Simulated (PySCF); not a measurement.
The PySCF input:
```python
from pyscf import gto, scf

mol = gto.M(
    atom='''
O    -2.09678150    0.92754007    0.05465677
Se    0.01391937   -0.27854277   -0.02333375
O     1.33405721    0.65829433    0.07050850
''',
    basis='6-31g',
    spin=2,
    verbose=3,
)

mf = scf.UHF(mol)
mf.kernel()
mo_i, mo_e, stable_i, stable_e = mf.stability(internal=True, external=True, return_status=True, nroots=6, tol=1e-6)
print('internally stable:', stable_i, ' externally stable:', stable_e)
if not stable_i:
    umf = mf.copy()
    umf.scf_summary = {}
    umf.kernel(umf.make_rdm1(mo_i, mf.mo_occ))
mf.analyze()
```

What does this run give, at the first SCF solution (before the instability is followed), for the nuclear repulsion energy, dipole moment, total energy, number of basis functions, <S^2>?


```json
{
  "nuclear_repulsion_energy": "157.7874 Eh",
  "dipole_moment": "2.99 D",
  "total_energy": "-2548.937594 Ha",
  "number_of_basis_functions": "45",
  "<S^2>": "2.023"
}
```

These values belong to the first SCF solution, which isn't the lowest: it is internally unstable, and following the instability leads to a UHF solution at -2548.9772 Ha with <S^2> = 2.823, which is strongly spin-contaminated.
